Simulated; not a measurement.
The input (input.yaml):

```yaml
crystal:
  periodic: [false, false, false]
  atoms:
    - { symbol: In, position_ang: [-1.1688, -0.7469, -0.8486] }
    - { symbol: Si, position_ang: [1.0418, -0.9316, 1.1041] }
    - { symbol: Cl, position_ang: [-1.0668, -1.435, -3.0951] }
    - { symbol: Cl, position_ang: [-3.3615, -0.1161, -0.31] }
    - { symbol: H, position_ang: [0.5065, 0.688, 0.3177] }
    - { symbol: "N", position_ang: [-0.1491, 1.5019, -0.5064] }
    - { symbol: H, position_ang: [2.3423, -0.745, 0.434] }
    - { symbol: H, position_ang: [1.0031, -0.0882, 2.3188] }
    - { symbol: H, position_ang: [0.9778, -2.3177, 1.5757] }
    - { symbol: H, position_ang: [0.5249, 2.02, -1.0614] }
    - { symbol: H, position_ang: [-0.6502, 2.1704, 0.0711] }
basis:
  gaussian: { orbitals: def2-SVP }
hamiltonian:
  xc: hf
relax:
  f_tol: 0.15
  max_steps: 25
  restrain:
    - { distance: [0, 5], at: 2.13, k: 30.0 }
    - { distance: [4, 1], at: 1.42, k: 30.0 }
    - { distance: [0, 1], at: 3.83, k: 30.0 }
    - { distance: [4, 5], at: 2.32, k: 30.0 }
```

Launched with:

```bash
$ dft run input.yaml --threads 2 --pin off --max-ram 3072MiB --backend cpu --events-out ev --progress --plain --runs-dir out
```

Hardware: 2 threads of Arm Neoverse V1, on a shared host.

Roughly how long does this run take, and how much memory?

47 s, with a peak of 0.32 GiB, for 16 ionic steps.
